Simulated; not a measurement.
Results of a calculation; reference values are marked as such.
Polarisability of neutral berkelium, [Rn] 5f9 7s2, at imaginary frequency. Code: a radial shooting solver on a logarithmic mesh with Libxc functionals. Model: scalar-relativistic Kohn-Sham, LB94 model potential, spin-polarised, spherical densities, finite nucleus; open shells are filled with parallel spins first (spin-orbit coupling, left out, can overturn this in heavy ions); Fermi nuclear charge, rms radius 5.82 fm (estimated from 0.836 A^(1/3) + 0.57 fm). Response by self-consistent Sternheimer equations with the Hartree and adiabatic LDA kernel, the relativistic mass of each level held fixed and spin-orbit coupling left out.

w (hartree),alpha1(iw) (bohr^3)
0.00266,91.95
0.0143,91.31
0.0360,87.88
0.0697,78.56
0.118,62.61
0.186,44.36
0.280,29.15
0.413,18.76
0.605,12.23
0.892,8.031
1.35,5.102
2.12,2.961
3.59,1.466
6.94,0.5484
17.5,0.1208

Static values: alpha1 = 91.98 bohr^3 (13.63 angstrom^3; uncoupled 167.5). C6 = 1217, triple-dipole C9 = 77860 atomic units. One-pole (London) frequency 4 C6 / (3 alpha1^2) = 0.192 hartree, against 0.259 for minus the highest occupied eigenvalue. Recommended static value: 125 bohr^3 (Schwerdtfeger and Nagle, 2023 table).

Run time: the run behind this took 2.1 s on one thread (processor not recorded).
